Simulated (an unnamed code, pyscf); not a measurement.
H₂B–CH₂–CH₃ → H₃C–BH–CH₃, a concerted two-bond exchange on the singlet surface: C–C, B–H broken, B–C, C–H formed. Single points on ωB97X-D3(BJ)/def2-SVP structures (PySCF, gas phase). Wave-function energies: unnamed code, frozen core, RHF or UHF references. In kJ/mol, from the reactant's lowest minimum found.

| level | barrier | reaction energy |
|---|---|---|
| ωB97X-D3(BJ)/def2-TZVP | 224.98 | -60.44 |
| r²SCAN/def2-TZVP | 196.49 | -66.99 |
| CCSD(T)/cc-pV(D+d)Z | 218.97 | -54.61 |
| CCSDT(Q)/cc-pV(D+d)Z | 216.53 | -54.77 |
| CCSD(T)/cc-pV(T+d)Z | 217.49 | -60.22 |
| CCSD(T)/cc-pV(Q+d)Z | 218.12 | -60.84 |

In cc-pV(D+d)Z, going from CCSD(T) to CCSDT(Q) shifts the barrier by -2.44 and the reaction energy by -0.16 kJ/mol. With HF in the quadruple-zeta basis and the correlation energy extrapolated as X⁻³ from X = 3, 4, CCSD(T) gives 218.70 and -61.35; adding the double-zeta shift gives ΔE‡ = 216.27 and ΔE = -61.51 kJ/mol, without core correlation, relativity or geometry relaxation at these levels. On the reactant side the descent ends in a point that may be a rotor saddle (no frequency run), 11.64 kJ/mol over the lowest minimum found and 213.33 kJ/mol under the saddle at ωB97X-D3(BJ)/def2-TZVP. A lower saddle from the same reactant leads only back to H₂B–CH₂–CH₃, with boron on the other carbon (barrier +95.42 kJ/mol at ωB97M-D3(BJ)/def2-TZVP, against +214.92 kJ/mol here). This is the saddle that the search found; another between the same sides may lie lower.
